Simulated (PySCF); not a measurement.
Job file and geometry (Å, from GFN2-xTB) of an NMR shielding run on `[Ge@H](/[CH]=C/C(C)=O)([CH3])[B](O)O`, C5H11BGeO3, GIAO PBE0/pcSseg-1 NMR shielding, non-relativistic, gas phase in PySCF 2.14.0, density-fitted response routines; density fitting, a coarse starting grid and PySCF grid level 2 are the driver's defaults:

```
$ OMP_NUM_THREADS=1 python probes_run.py task.json out

{"job": {"kind": "nmr", "xc": "PBE0", "basis": "pcSseg-1"}, "charge": 0, "multiplicity": 1}
C      3.527754    -0.829693    -0.449611
C      2.737607     0.247859     0.257311
O      3.266340     1.108656     0.926038
C      1.278618     0.157710     0.064781
C      0.434437     1.054321     0.576467
Ge    -1.514620     0.965159     0.346497
C     -1.847550     1.171584    -1.602392
B     -2.285803    -0.763044     1.098055
O     -1.765481    -1.910299     0.624313
O     -3.262761    -0.678641     2.015394
H      4.592503    -0.685421    -0.287566
H      3.230047    -1.805304    -0.069921
H      3.311017    -0.799854    -1.515477
H      0.914023    -0.678666    -0.516509
H      0.871632     1.860017     1.154186
H     -2.034728     2.220517     1.007465
H     -1.359681     2.060216    -1.989639
H     -2.912629     1.248917    -1.802584
H     -1.461674     0.307804    -2.137232
H     -2.097647    -2.748133     0.957343
H     -3.630325    -1.486763     2.384069
```

Q: Write the output of this run.

A: 
```
coarse grid: 81232 points
cycle   1  E = -2523.4239060866  dE =  6.743e-01  |g| = 1.435e+00  |ddm| = 4.219e+00
cycle   2  E = -2522.9100657731  dE =  5.138e-01  |g| = 2.156e+00  |ddm| = 3.452e+00
cycle   3  E = -2523.6819639398  dE = -7.719e-01  |g| = 4.740e-01  |ddm| = 2.829e+00
cycle   4  E = -2523.7226369335  dE = -4.067e-02  |g| = 1.072e-01  |ddm| = 4.801e-01
cycle   5  E = -2523.7243733327  dE = -1.736e-03  |g| = 3.146e-02  |ddm| = 1.000e-01
cycle   6  E = -2523.7245560509  dE = -1.827e-04  |g| = 7.679e-03  |ddm| = 2.389e-02
cycle   7  E = -2523.7245652044  dE = -9.154e-06  |g| = 3.108e-03  |ddm| = 7.357e-03
final grid: 173008 points
cycle   8  E = -2523.7245555504  dE =  4.834e-06  |g| = 5.478e-03  |ddm| = 9.061e-03
cycle   9  E = -2523.7245377307  dE =  1.782e-05  |g| = 1.022e-02  |ddm| = 1.428e-02
cycle  10  E = -2523.7245626925  dE = -2.496e-05  |g| = 5.075e-04  |ddm| = 9.466e-03
cycle  11  E = -2523.7245627416  dE = -4.913e-08  |g| = 1.128e-04  |ddm| = 4.783e-04
cycle  12  E = -2523.7245627441  dE = -2.435e-09  |g| = 2.314e-05  |ddm| = 1.226e-04
cycle  13  E = -2523.7245627442  dE = -9.140e-11  |g| = 7.560e-06  |ddm| = 1.778e-05
converged SCF energy = -2523.7245627442

GIAO shielding tensors (ppm)
atom      isotropic    diamagn.    paramagn.     s11        s22        s33       span
  0 C      153.275     252.135     -98.860    133.071    137.938    188.817     55.746
  1 C       -9.438     247.679    -257.118    -98.756    -31.971    102.412    201.168
  2 O     -296.192     399.266    -695.458   -876.011   -387.367    374.802   1250.813
  3 C       39.139     260.530    -221.391    -80.025     59.978    137.465    217.490
  4 C       26.155     262.251    -236.096    -92.648    -11.393    182.506    275.155
  5 Ge    1525.262    2757.228   -1231.966   1473.881   1537.279   1564.626     90.745
  6 C      189.632     250.853     -61.221    181.253    192.037    195.607     14.353
  7 B       71.297     198.288    -126.991     56.334     65.185     92.373     36.039
  8 O      199.681     392.678    -192.997    102.116    245.453    251.473    149.357
  9 O      195.082     379.391    -184.309     96.160    240.897    248.190    152.030
 10 H       29.728      26.613       3.116     26.288     28.073     34.824      8.536
 11 H       29.455      30.147      -0.692     26.214     29.548     32.603      6.390
 12 H       29.441      29.964      -0.523     26.233     29.639     32.451      6.218
 13 H       24.780      38.125     -13.345     18.715     22.981     32.644     13.929
 14 H       23.393      34.643     -11.251     20.308     21.989     27.881      7.572
 15 H       27.688      30.609      -2.921     21.458     22.091     39.516     18.058
 16 H       31.309      30.675       0.635     26.401     28.208     39.318     12.917
 17 H       31.497      28.730       2.767     26.181     28.203     40.107     13.926
 18 H       31.319      32.598      -1.278     26.194     29.351     38.413     12.220
 19 H       27.683      31.195      -3.512     21.983     22.444     38.621     16.638
 20 H       27.573      28.169      -0.596     21.817     22.421     38.481     16.664
```

Relativistic effects, spin–orbit coupling among them, are left out; they matter for Ge and for the light atoms bonded to it.

Size and cost of the density-fitted run: 249 basis functions, 2.1 min wall time on 1 thread of an Arm Neoverse N1, shared host; peak memory 1.1 GiB.
